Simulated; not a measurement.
Program: an electronic-structure code. Geometries: PBE0-D4/def2-TZVP. ΔE: electronic, gas phase. CBS: MP2 limit from def2 TZ/QZ plus the TZ coupled-cluster correction, frozen cores. This one scheme is used for every species. DFT in def2-TZVPP. Scalar relativity is left out up to krypton. One conformer a species, not always the lowest.

`[BH2][Zn][SiH3]` + H₂O → `[BH2][Zn][OH]` + SiH₄  (formal hydrolysis of a Zn–Si bond)

```csv
level,ΔE (kJ/mol)
BHLYP-D4,-37.7
BHLYP,-41.0
MP2/def2-SVP,-36.0
CCSD/CBS(def2),-37.3
```

Task: What does CCSD(T)/CBS give? (An estimate is asked.)

Result: Computed: -37.7 kJ/mol. The listed levels differ from it by 0.0, -3.3, 1.7, 0.4 kJ/mol.

Largest T1 diagnostic among the species: 0.017.

From BLYP to BHLYP (50 % exact exchange), in def2-TZVPP and without D4, ΔE moves by +6.8 kJ/mol. Leaving LDA and LC-ωPBE aside and taking each functional with its dispersion term where it has one, the values, not all of them listed here, spread over 22.5 kJ/mol, from B2PLYP to HSE06-D4.

Wall-clock times of runs on species here (3 to 8 atoms): CCSD(T)/def2-SVP single point (2 runs), 0.15 s each; PBE0-D4/def2-TZVP vibrational analysis (4 runs), 0.8 s to 1.9 min each. They ran on 2 threads of Arm Neoverse V1 (where recorded). Some hosts were shared with other jobs. The program was a development build.
